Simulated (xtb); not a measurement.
xtb input (GFN-FF):

```bash
xtb mol.xyz --gfnff --opt tight --chrg 0 --uhf 1
```
mol.xyz:
```
2

Pb    -0.00000000    -0.00000000    -0.42772181
Cl     0.00000000     0.00000000     2.06312872
```

Output:

```
-----------------------------------------------------------
     |                   =====================                   |
     |                           x T B                           |
     |                   =====================                   |
     |                         S. Grimme                         |
     |          Mulliken Center for Theoretical Chemistry        |
     |                    University of Bonn                     |
      -----------------------------------------------------------

   xtb is free software: you can redistribute it and/or modify it under
   the terms of the GNU Lesser General Public License as published by
   the Free Software Foundation, either version 3 of the License, or
   (at your option) any later version.

   xtb is distributed in the hope that it will be useful,
   but WITHOUT ANY WARRANTY; without even the implied warranty of
   MERCHANTABILITY or FITNESS FOR A PARTICULAR PURPOSE.  See the
   GNU Lesser General Public License for more details.

   Cite this work as:
   * C. Bannwarth, E. Caldeweyher, S. Ehlert, A. Hansen, P. Pracht,
     J. Seibert, S. Spicher, S. Grimme, WIREs Comput. Mol. Sci., 2020, 11,
     e01493. DOI: 10.1002/wcms.1493

   for GFN2-xTB:
   * C. Bannwarth, S. Ehlert and S. Grimme., J. Chem. Theory Comput., 2019,
     15, 1652-1671. DOI: 10.1021/acs.jctc.8b01176
   for GFN1-xTB:
   * S. Grimme, C. Bannwarth, P. Shushkov, J. Chem. Theory Comput., 2017,
     13, 1989-2009. DOI: 10.1021/acs.jctc.7b00118
   for GFN0-xTB:
   * P. Pracht, E. Caldeweyher, S. Ehlert, S. Grimme, ChemRxiv, 2019, preprint.
     DOI: 10.26434/chemrxiv.8326202.v1
   for GFN-FF:
   * S. Spicher and S. Grimme, Angew. Chem. Int. Ed., 2020, 59, 15665-15673.
     DOI: 10.1002/anie.202004239

   for ALPB and GBSA implicit solvation:
   * S. Ehlert, M. Stahn, S. Spicher, S. Grimme, J. Chem. Theory Comput.,
     2021, 17, 4250-4261. DOI: 10.1021/acs.jctc.1c00471

   for ddCOSMO and CPCM-X implicit solvation:
   * M. Stahn, S. Ehlert, S. Grimme, J. Phys. Chem. A,
     2023, XX, XXXX-XXXX. DOI: 10.1021/acs.jpca.3c04382

   for DFT-D4:
   * E. Caldeweyher, C. Bannwarth and S. Grimme, J. Chem. Phys., 2017,
     147, 034112. DOI: 10.1063/1.4993215
   * E. Caldeweyher, S. Ehlert, A. Hansen, H. Neugebauer, S. Spicher,
     C. Bannwarth and S. Grimme, J. Chem. Phys., 2019, 150, 154122.
     DOI: 10.1063/1.5090222
   * E. Caldeweyher, J.-M. Mewes, S. Ehlert and S. Grimme, Phys. Chem. Chem. Phys.
     2020, 22, 8499-8512. DOI: 10.1039/D0CP00502A

   for sTDA-xTB:
   * S. Grimme and C. Bannwarth, J. Chem. Phys., 2016, 145, 054103.
     DOI: 10.1063/1.4959605

   in the mass-spec context:
   * V. Asgeirsson, C. Bauer and S. Grimme, Chem. Sci., 2017, 8, 4879.
[...]

........................................................................
.............................. CYCLE    5 ..............................
........................................................................
     iter. time                 ...        0 min,  0.000 sec
 * total energy  :    -0.0633053 Eh     change       -0.9195858E-06 Eh
   gradient norm :     0.0003522 Eh/α   predicted    -0.1324897E-05 (  44.08%)
   displ. norm   :     0.0021476 α      lambda       -0.5009005E-06
   maximum displ.:     0.0021476 α      in ANC's #1, #1, #1, ...

   *** GEOMETRY OPTIMIZATION CONVERGED AFTER 5 ITERATIONS ***

------------------------------------------------------------------------
 total energy gain   :        -0.0009233 Eh       -0.5794 kcal/mol
 total RMSD          :         0.0805516 a0        0.0426 Å
 total power (kW/mol):        -0.4848052 (step)-2795.8328 (real)
------------------------------------------------------------------------

 ANCopt (total)                0 d,  0 h,  0 min,  0.001 sec
 optimizer setup                ...        0 min,  0.000 sec ( 18.552%)
 model hessian                  ...        0 min,  0.000 sec (  3.153%)
 ANC generation                 ...        0 min,  0.000 sec ( 14.553%)
 coordinate transformation      ...        0 min,  0.000 sec (  2.627%)
 single point calculation       ...        0 min,  0.000 sec ( 13.598%)
 optimization log               ...        0 min,  0.000 sec ( 11.818%)
 hessian update                 ...        0 min,  0.000 sec (  1.010%)
 rational function              ...        0 min,  0.000 sec ( 16.296%)

================
 final structure:
================
2
 xtb: 6.7.1 (edcfbbe)
Pb           0.00000000000000        0.00000000000000       -0.38509573043563
Cl           0.00000000000000        0.00000000000000        2.02050264043563
Note: The following floating-point exceptions are signalling: IEEE_DIVIDE_BY_ZERO IEEE_UNDERFLOW_FLAG IEEE_DENORMAL
normal termination of xtb

 Bond Distances (Angstroems)
 ---------------------------
Pb1-Cl2=2.4056       Cl2-Pb1=2.4056
 Pb Cl Rav=2.4056 sigma=0.0000  Rmin=2.4056  Rmax=2.4056     1

 selected bond angles (degree)
 --------------------

 selected dihedral angles (degree)
 ---------------------------------

           -------------------------------------------------
          |                Final Singlepoint                |
           -------------------------------------------------
         :::::::::::::::::::::::::::::::::::::::::::::::::::::
         ::                     SUMMARY                     ::
         :::::::::::::::::::::::::::::::::::::::::::::::::::::
         :: total energy              -0.063305308398 Eh    ::
         :: gradient norm              0.000352150656 Eh/a0 ::
         ::.................................................::
         :: bond energy               -0.042723630824 Eh    ::
         :: angle energy               0.000000000000 Eh    ::
         :: torsion energy             0.000000000000 Eh    ::
         :: repulsion energy           0.006406192936 Eh    ::
         :: electrostat energy        -0.026381646046 Eh    ::
         :: dispersion energy         -0.000606224464 Eh    ::
         :: HB energy                  0.000000000000 Eh    ::
         :: XB energy                  0.000000000000 Eh    ::
         :: bonded atm energy          0.000000000000 Eh    ::
         :: external energy            0.000000000000 Eh    ::
         :: add. restraining           0.000000000000 Eh    ::
         :: total charge               0.000000000000 e     ::
         :::::::::::::::::::::::::::::::::::::::::::::::::::::

           -------------------------------------------------
          |                Property Printout                |
           -------------------------------------------------

molecular dipole:
                 x           y           z       tot (Debye)
 q only:        0.000       0.000      -1.521       3.866
           -------------------------------------------------
          |                Geometry Summary                 |
           -------------------------------------------------

      molecular mass/u    :      242.6698456
   center of mass at/Å    :        0.0000000       0.0000000      -0.0336490
  moments of inertia/u·Å² :        0.0000000E+00   0.1751894E+03   0.1751894E+03
rotational constants/cm⁻¹ :             Infinity   0.9622516E-01   0.9622516E-01

 * 1 selected distances

     #   Z          #   Z                                           value/Å
     0   0          0   0                                         0.0000000 (max)

 * 0 distinct bonds (by element types)

   Z      Z             #   av. dist./Å        max./Å        min./Å

optimized geometry written to: xtbopt.xyz

           -------------------------------------------------
          | TOTAL ENERGY               -0.063305308398 Eh   |
          | GRADIENT NORM               0.000352150656 Eh/α |
           -------------------------------------------------
########################################################################
[WARNING] Runtime exception occurred
-1- gfnff_setup: Could not read topology file.
########################################################################

------------------------------------------------------------------------
------------------------------------------------------------------------
 total:
 SCF:
 ANC optimizer:
```
